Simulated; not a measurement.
Reactions of `C[Si](S)(Cl)Cl`.

Isolated molecules relaxed with PBE0-D4/def2-TZVP; ΔE leaves out vibrations. CCSD(T)/CBS is the MP2 limit (def2-TZVPP, def2-QZVPP) plus CCSD(T) − MP2 in def2-TZVPP, frozen cores. This one scheme is used for every species. Functionals use def2-TZVPP. def2 core potentials past Kr. For Ge, Sn, Te outer-core shells are correlated without core-valence functions, which leaves a few kJ/mol of doubt a bond. Scalar relativity is left out up to krypton. Each species was taken in one conformer, which may not be the lowest.

```
                                                                    reaction  r2SCAN-D4 (kcal/mol)  B2PLYP (kcal/mol)
`C[Si](S)(Cl)Cl` + `BN([SiH3])[SiH3]` → `C[SiH](S)Cl` + `BN([SiH3])[SiH2]Cl`                  -1.3               -1.7
   `C[Si](S)(Cl)Cl` + `[NH2][SnH2][OH]` → `C[Si](N)(S)Cl` + `[OH][SnH2][Cl]`                 -17.3              -17.1
             `C[Si](S)(Cl)Cl` + `C#CC[TeH]` → `C#C[Si](C)(Cl)Cl` + `SC[TeH]`                  14.7               13.3
           `C[Si](S)(Cl)Cl` + `O=C[SiH2]F` → `C[Si](S)(Cl)C=O` + `F[SiH2]Cl`                  -3.3               -3.0
                              `C[Si](S)(Cl)Cl` + CH₄ → `C[Si](C)(S)Cl` + HCl                  23.9               23.8
        `C[Si](S)(Cl)Cl` + `S=C1C[SiH2]1` → `S[SiH](Cl)Cl` + `CC1[SiH2]C1=S`                  12.1               11.8
        `C[Si](S)(Cl)Cl` + `NC(=O)[SiH3]` → `C[SiH2]C(N)=O` + `S[SiH](Cl)Cl`                   2.6                2.2
                 `C[Si](S)(Cl)Cl` + `COC(C)S` → `CO[Si](S)(Cl)Cl` + `CC(C)S`                 -24.8              -26.4
     `C[Si](S)(Cl)Cl` + `[NH2][GeH2][F]` → `C[NH][GeH2][F]` + `S[SiH](Cl)Cl`                  24.3               22.7
       `C[Si](S)(Cl)Cl` + `O[SiH](F)CCl` → `S[Si](Cl)(Cl)Cl` + `CC[SiH](O)F`                 -23.7              -23.8
```

Question: Give the CCSD(T)/CBS values in the same order. (Best estimate.)

Answer: Computed: -1.6, -16.4, 12.9, -2.8, 23.0, 12.2, 2.5, -27.0, 23.4, -23.7 kcal/mol.

Largest T1 diagnostic: 0.017, for `S=C1C[SiH2]1`.

Wall times of runs on species here (2 to 13 atoms): PBE0-D4/def2-TZVPP single point (29 runs), 0.2 to 6 s each on 2 to 4 threads, plus one NVIDIA H100 GPU for one of the runs; CCSD(T)/def2-QZVPP single point (4 runs), 0.95 to 14 s each on 2 threads, plus one NVIDIA H100 GPU for 2 of the runs; PBE0-D4/def2-TZVP relaxation (29 runs), 0.65 to 92 s each on 2 to 4 threads, plus one NVIDIA H100 GPU for one of the runs; PBE0-D4/def2-TZVP vibrational analysis (26 runs), 1.5 s to 3.5 min each on 2 to 4 threads. They ran on various AMD EPYC, Arm Neoverse and Intel Xeon processors (where recorded). Some hosts and some GPUs were shared with other jobs. The program was a development build.
